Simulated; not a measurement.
Values are calculated unless marked as measured or tabulated.
Task: All-electron atom: the polonium ion Po4+ in [Hg] (the NIST ground configuration). Code: a radial shooting solver on a logarithmic mesh with Libxc functionals. Model: scalar-relativistic Kohn-Sham, PBE, spin-polarised, spherical densities, finite nucleus; Fermi nuclear charge, rms radius 5.5628 fm. Some entries of the table are withheld. Estimate them.

| orbital | occ. | eigenvalue (eV) | <r^2> (bohr^2) | <1/r> (bohr^-1) |
|---|---|---|---|---|
| 1s | 2 | -93252.01 | 0.0003356 | 105.2 |
| 2s | 2 | -16865.69 | 0.005075 | 24.73 |
| 2p | 6 | -14398.82 | 0.004359 | 21.54 |
| 3s | 2 | (1) | 0.03258 | 9.161 |
| 3p | 6 | -3421.833 | 0.03395 | 8.241 |
| 3d | 10 | -2725.319 | 0.02815 | 7.718 |
| 4s | 2 | (2) | 0.1545 | 3.958 |
| 4p | 6 | -760.3232 | 0.1775 | 3.546 |
| 4d | 10 | -499.9373 | 0.1978 | 3.193 |
| 4f | 14 | -214.1131 | 0.2189 | 2.815 |
| 5s | 2 | -212.4698 | 0.7327 | 1.693 |
| 5p | 6 | -146.8508 | 0.9510 | 1.455 |
| 5d | 10 | -73.4873 | 1.529 | 1.131 |
| 6s | 2 | -53.8284 | 3.953 | (3) |
| 6p | 0 | -39.3348 | 5.732 | 0.5607 |
| 6d | 0 | (4) | 10.73 | 0.4085 |
| 5f | 0 | -20.4653 | 7.757 | 0.4914 |

Result: 
(1) 3s eigenvalue (eV): -4124.550
(2) 4s eigenvalue (eV): -990.6456
(3) 6s <1/r> (bohr^-1): 0.6847
(4) 6d eigenvalue (eV): -24.0027

Cost: the run behind this needed 0.4 s of wall time on one thread (processor not recorded).
